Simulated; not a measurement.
Reactions of `[NH2][Zn][AlH][Cl]`.

Computed with an electronic-structure code on PBE0-D4/def2-TZVP structures; ΔE is electronic, products minus reactants. CCSD(T)/CBS is the MP2 limit (def2-TZVPP, def2-QZVPP) plus CCSD(T) − MP2 in def2-TZVPP, frozen cores. This one scheme is used for every species. Functionals use def2-TZVPP. For Br outer-core shells are correlated without core-valence functions, which leaves a few kJ/mol of doubt a bond. Scalar relativity is left out up to krypton. One conformer a species, not always the lowest. Close contacts that the SMILES don't draw, and that count in the energies: H···Al 1.99 Å in `B[NH][AlH][Cl]`.

```
                                                                         reaction  CCSD/CBS(def2) (kcal/mol)  PBE-D4 (kcal/mol)  PBE0-D4 (kcal/mol)  HF/CBS(def2) (kcal/mol)  CCSD(T)/CBS(def2) (kcal/mol)
         `[NH2][Zn][AlH][Cl]` + `O[SiH2]O` → `[NH2][Zn][OH]` + `O[SiH2][AlH][Cl]`                       29.1               26.1                28.1                     33.8                          28.5
          `[NH2][Zn][AlH][Cl]` + `C[SiH2]C` → `C[SiH](C)[AlH][Cl]` + `[NH2][ZnH]`                       10.4                8.2                 8.5                     12.9                           9.9
                    `[NH2][Zn][AlH][Cl]` + CH₃OH → `C[O][AlH][Cl]` + `[NH2][ZnH]`                      -24.6              -21.4               -22.0                    -26.3                         -24.5
`[NH2][Zn][AlH][Cl]` + `[SiH3]O[SiH3]` → `[NH2][Zn][O][SiH3]` + `[SiH3][AlH][Cl]`                       17.8               15.9                17.0                     21.6                          17.2
    `[NH2][Zn][AlH][Cl]` + `C[SiH](N)Br` → `[NH2][Zn][Br]` + `C[SiH](N)[AlH][Cl]`                        2.2                4.4                 3.1                     -0.4                           2.6
             `[NH2][Zn][AlH][Cl]` + `C[SiH3]` → `C[SiH2][Zn][NH2]` + `[AlH2][Cl]`                        4.6                4.3                 4.5                      6.7                           4.3
               `[NH2][Zn][AlH][Cl]` + `BNB` → `B[NH][AlH][Cl]` + `[BH2][Zn][NH2]`                       20.2               19.8                20.8                     26.7                          19.4
            `[NH2][Zn][AlH][Cl]` + `CC(C)N` → `CC(C)[NH][AlH][Cl]` + `[NH2][ZnH]`                      -14.1              -12.0               -12.4                    -13.7                         -14.4
                      `[NH2][Zn][AlH][Cl]` + H₂O → `[NH2][Zn][OH]` + `[AlH2][Cl]`                        0.6                3.7                 4.0                     -0.9                           0.6
                   `[NH2][Zn][AlH][Cl]` + `OBS` → `SB[O][AlH][Cl]` + `[NH2][ZnH]`                      -26.2              -21.3               -22.8                    -29.3                         -25.8
```

Largest T1 diagnostic: 0.017, for `[NH2][Zn][OH]`.

Wall times of runs on species here (3 to 15 atoms): PBE-D4/def2-TZVPP single point (26 runs), 0.25 to 23 s each on 2 to 4 threads, plus one NVIDIA H100 GPU for one of the runs; PBE0-D4/def2-TZVPP single point (26 runs), 0.2 to 8.5 s each on 2 to 4 threads, plus one NVIDIA H100 GPU for one of the runs; CCSD(T)/def2-QZVPP single point (3 runs), 1.4 to 87 s each on 2 to 4 threads; CCSD(T)/def2-TZVPP single point (19 runs), 0.3 s to 4.8 min each on 2 to 4 threads, plus one NVIDIA H100 GPU for one of the runs; PBE0-D4/def2-TZVP relaxation (26 runs), 0.8 s to 2.9 min each on 2 to 4 threads, plus one NVIDIA H100 GPU for one of the runs; PBE0-D4/def2-TZVP vibrational analysis (23 runs), 0.8 s to 4.9 min each on 2 to 4 threads. They ran on various AMD EPYC, Arm Neoverse and Intel Xeon processors (where recorded). Some hosts and some GPUs were shared, and the program was a development build.
